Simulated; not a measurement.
Input:

Input:
```yaml
crystal:
  periodic: [false, false, false]
  atoms:
    - {symbol: C, position_ang: [2.33955794, -0.29050831, -0.55876317]}
    - {symbol: C, position_ang: [1.51301170, -0.32647745, 0.68875268]}
    - {symbol: C, position_ang: [0.19741949, -0.15057652, 0.80097465]}
    - {symbol: C, position_ang: [-0.79532182, 0.14296572, -0.30340847]}
    - {symbol: C, position_ang: [-1.24084597, 1.56205566, -0.17061729]}
    - {symbol: C, position_ang: [-1.97211110, -0.83702720, -0.24794361]}
    - {symbol: H, position_ang: [1.74726527, -0.11268750, -1.45494049]}
    - {symbol: H, position_ang: [3.09597887, 0.49760364, -0.49680931]}
    - {symbol: H, position_ang: [2.88074628, -1.23163438, -0.69253584]}
    - {symbol: H, position_ang: [2.06836717, -0.51775907, 1.60291646]}
    - {symbol: H, position_ang: [-0.24203573, -0.19401703, 1.79387730]}
    - {symbol: H, position_ang: [-0.29126735, 0.02482467, -1.26621689]}
    - {symbol: H, position_ang: [-2.11170319, 1.81088695, 0.42269666]}
    - {symbol: H, position_ang: [-0.58615815, 2.36776866, -0.47348304]}
    - {symbol: H, position_ang: [-2.68908787, -0.62651277, -1.04335971]}
    - {symbol: H, position_ang: [-1.62680146, -1.86645939, -0.35405475]}
    - {symbol: H, position_ang: [-2.49556526, -0.75460517, 0.70794074]}
basis:
  gaussian:
    orbitals: def2-TZVPD
hamiltonian:
  xc: {name: wB97X-V}
magnetization: {spin_polarized: true, initial_magnetization: 1}
output: {forces: true}
```

Q: What final total energy does it print?

A: -235.19141 Eh (wB97X-V/def2-TZVPD). The basis has 321 functions.

It need not be the lowest isomer of its formula.
